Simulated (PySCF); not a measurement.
Constitutional and geometric isomers with formula CH3BN2. All species are isolated molecules in the gas phase. One relaxed conformer stands for each flexible species; it need not be the lowest. Strings in code marks are SMILES.

Level of theory: PySCF with r2SCAN-D4/def2-TZVP. Excitations are Tamm–Dancoff values on a coarser integration grid. The basis has no diffuse functions, so Rydberg states are missing or too high.

| species | T1 excitation (TDA) (eV) | S1 oscillator strength |
|---|---|---|
| `[H]/N=C\B=N` | 3.47 | 0.001 |
| `[H]/N=C\N=B` | 4.03 | … |
| `N=C=BN` | 0.97 | 0.001 |
| `N(=C=N)B` | … | 0.001 |

Problem. Fill in the missing entries.

Solution. 
- `[H]/N=C\N=B`, S1 oscillator strength: 0.003
- `N(=C=N)B`, T1 excitation (TDA) (eV): 4.47
